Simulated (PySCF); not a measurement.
Dipole moment and polarisability of `CN[Si@H](N)CC(F)F`

C3H10F2N2Si.
Cartesian coordinates in Å at the GFN2-xTB level; atoms count from 1:
```
atom  x, y, z in Å
C1     2.395   -1.124    0.139
N2     0.979   -0.878    0.019
Si3    0.295    0.588   -0.534
N4     0.469    1.734    0.746
C5    -1.577    0.366   -0.779
C6    -2.247   -0.293    0.391
F7    -1.914   -1.609    0.478
F8    -3.607   -0.281    0.263
H9     2.594   -1.764    1.001
H10    2.811   -1.607   -0.752
H11    2.911   -0.178    0.282
H12    0.455   -1.732   -0.086
H13    0.840    1.045   -1.829
H14    0.082    2.658    0.641
H15    1.349    1.786    1.233
H16   -1.795   -0.219   -1.670
H17   -2.039    1.341   -0.912
H18   -2.008    0.172    1.357
```

Level: CAM-B3LYP/def2-SVPD (PySCF), static field, nuclei fixed, core orbitals frozen in the response. The polarisability tensor in these axes (au):

```
x   88.21 -2.70  0.49
y   -2.70 77.21 -0.90
z    0.49 -0.90 73.00
```

Question: What are the eigenvalues, a third of the trace, and Δα (Δα² = ½Σ(αi − αj)² over the three pairs)?

Answer: Principal values 72.82, 76.74 and 88.87 au; mean 79.48 au = 11.78 Å³ = 13.10 × 10⁻⁴⁰ C²·m²/J; Δα = 14.49 au (18 % of the mean).

Question: What is the dipole moment, and where does it point?

Answer: (2.66, 1.71, -0.36) D, 3.19 D in size, pointing from the negative to the positive side. Measured along this direction, the outermost atoms are F8 at the negative end and H11 at the positive end.

Question: How large is μ²/3kT at 250 K beside α?

Answer: In Gaussian units μ²/3kT = 97.98 Å³ against 11.78 Å³, a ratio of 8.32; the Debye molar polarisation (4π/3)N_A(α + μ²/3kT) is 276.9 cm³/mol, leaving out the vibrational part.

Question: Form Σ f/ω² (atomic units) for the 8 lowest TDDFT singlets, given as eV and f, and set it beside the mean polarisability, which is this sum over all singlets: 6.15, 0.0029; 6.59, 0.0251; 6.94, 0.0221; 7.23, 0.0219; 7.45, 0.0112; 7.52, 0.0395; 7.66, 0.0052; 7.99, 0.0372.

Answer: They add up to 2.30 au, 2.9 % of the 79.48 au; the largest single term is 0.52 au, from the state at 7.52 eV. Terms in order: 0.06, 0.43, 0.34, 0.31, 0.15, 0.52, 0.07, 0.43 au. Higher excitations give the rest. The strengths listed sum to 0.165.

Question: Molar refractivity from α?

Answer: Lorentz–Lorenz: R = (4π/3)N_A α = 2.5225 cm³/(mol·Å³) × 11.78 Å³ = 29.7 cm³/mol, in the limit of long wavelengths.

Question: Find the Langevin capture rate constant for NH4+ (18.034 u) meeting this molecule (140.058 u), k = 2.342 × 10⁻⁹ cm³/s × √(α in Å³ / reduced mass in u).

Answer: The reduced mass is 15.98 u, so k = 2.01 × 10⁻⁹ cm³/s. The formula leaves out the permanent dipole, which adds to the capture rate.

Question: Along which axes do the principal values lie, and how far do the nuclei extend along each?

Answer: Largest value along (0.97, -0.23, 0.04), where the nuclei span 6.50 Å; middle along (0.23, 0.95, -0.20), 4.49 Å; least along (0.00, 0.20, 0.98), 3.26 Å. The response follows the extents in order.

Geometry: GFN2-xTB, one conformer, isolated molecule.

Time and hardware: the TDDFT CAM-B3LYP/def2-SVPD run behind this (18 atoms in its input) took 2.1 min (wall time) on one thread of Arm Neoverse N1, with a peak memory of 1.2 GiB. The host was shared with other jobs.
